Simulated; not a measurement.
Species: Fr II. Configuration: [Xe] 4f14 5d9.5 6s2 6p6 5f0.5 (fractional occupations, a model configuration). Calculated with a radial shooting solver on a logarithmic mesh with Libxc functionals: scalar-relativistic Kohn-Sham, PBE, spin-polarised, spherical densities, finite nucleus; open shells are filled with parallel spins first (spin-orbit coupling, left out, can overturn this in heavy ions); Fermi nuclear charge, rms radius 5.6951 fm.

Normalised radial functions P(r) = r R(r), r in bohr:

| r | 6s up | 6p up | 6p down |
|---|---|---|---|
| 0.00226 | 0.0827 | 0.0055 | 0.0055 |
| 0.002694 | 0.0902 | 0.0073 | 0.0073 |
| 0.003187 | 0.0970 | 0.0096 | 0.0095 |
| 0.003801 | 0.1032 | 0.0126 | 0.0126 |
| 0.004496 | 0.1078 | 0.0163 | 0.0163 |
| 0.005318 | 0.1105 | 0.0211 | 0.0211 |
| 0.006342 | 0.1101 | 0.0275 | 0.0274 |
| 0.007502 | 0.1059 | 0.0350 | 0.0349 |
| 0.008946 | 0.0961 | 0.0448 | 0.0447 |
| 0.01058 | 0.0806 | 0.0559 | 0.0558 |
| 0.01252 | 0.0584 | 0.0689 | 0.0688 |
| 0.01493 | 0.0273 | 0.0842 | 0.0841 |
| 0.01766 | -0.0092 | 0.0997 | 0.0995 |
| 0.02106 | -0.0528 | 0.1155 | 0.1152 |
| 0.02491 | -0.0957 | 0.1279 | 0.1276 |
| 0.02946 | -0.1343 | 0.1349 | 0.1346 |
| 0.03513 | -0.1619 | 0.1325 | 0.1322 |
| 0.04156 | -0.1670 | 0.1168 | 0.1166 |
| 0.04956 | -0.1415 | 0.0828 | 0.0826 |
| 0.05863 | -0.0837 | 0.0326 | 0.0325 |
| 0.06991 | 0.0076 | -0.0349 | -0.0349 |
| 0.0827 | 0.1085 | -0.1040 | -0.1038 |
| 0.09783 | 0.1961 | -0.1615 | -0.1612 |
| 0.1167 | 0.2376 | -0.1879 | -0.1875 |
| 0.138 | 0.2004 | -0.1623 | -0.1620 |
| 0.1645 | 0.0743 | -0.0756 | -0.0755 |
| 0.1946 | -0.0996 | 0.0495 | 0.0494 |
| 0.2303 | -0.2613 | 0.1783 | 0.1779 |
| 0.2746 | -0.3339 | 0.2611 | 0.2606 |
| 0.3248 | -0.2557 | 0.2441 | 0.2436 |
| 0.3873 | -0.0283 | 0.1119 | 0.1117 |
| 0.4581 | 0.2454 | -0.0884 | -0.0882 |
| 0.5463 | 0.4577 | -0.2953 | -0.2948 |
| 0.6462 | 0.4792 | -0.4031 | -0.4023 |
| 0.7645 | 0.2861 | -0.3641 | -0.3633 |
| 0.9116 | -0.0868 | -0.1605 | -0.1604 |
| 1.078 | -0.4795 | 0.1342 | 0.1334 |
| 1.286 | -0.7893 | 0.4532 | 0.4518 |
| 1.521 | -0.9102 | 0.6833 | 0.6821 |
| 1.799 | -0.8574 | 0.7910 | 0.7908 |
| 2.146 | -0.6739 | 0.7653 | 0.7659 |
| 2.538 | -0.4561 | 0.6395 | 0.6405 |
| 3.027 | -0.2553 | 0.4583 | 0.4590 |
| 3.58 | -0.1233 | 0.2906 | 0.2908 |
| 4.235 | -0.0496 | 0.1602 | 0.1598 |
| 5.05 | -0.0152 | 0.0723 | 0.0713 |
| 5.974 | -0.0038 | 0.0277 | 0.0271 |
| 7.124 | -0.0007 | 0.0082 | 0.0079 |
| 8.427 | -0.0001 | 0.0020 | 0.0019 |
| 10.05 | 0.0000 | 0.0003 | 0.0003 |
| 11.89 | 0.0000 | 0.0000 | 0.0000 |
| 14.06 | 0.0000 | 0.0000 | 0.0000 |
| 16.77 | 0.0000 | 0.0000 | 0.0000 |
| 19.83 | 0.0000 | 0.0000 | 0.0000 |
| 23.65 | 0.0000 | 0.0000 | 0.0000 |
| 27.98 | 0.0000 | 0.0000 | 0.0000 |

6s up: eigenvalue -37.573 eV, 5 radial nodes at r = 0.0170, 0.0690, 0.177, 0.394, 0.878 bohr, <r> = 1.73 bohr, 90 % of the charge inside 2.47 bohr. 6p up: eigenvalue -20.532 eV, 4 radial nodes at r = 0.0641, 0.183, 0.427, 1.00 bohr, <r> = 2.17 bohr, 90 % of the charge inside 3.15 bohr. 6p down: eigenvalue -20.409 eV, 4 radial nodes at r = 0.0641, 0.183, 0.427, 1.00 bohr, <r> = 2.17 bohr, 90 % of the charge inside 3.14 bohr.

The run behind this took 0.34 s of wall time on one thread (processor not recorded).
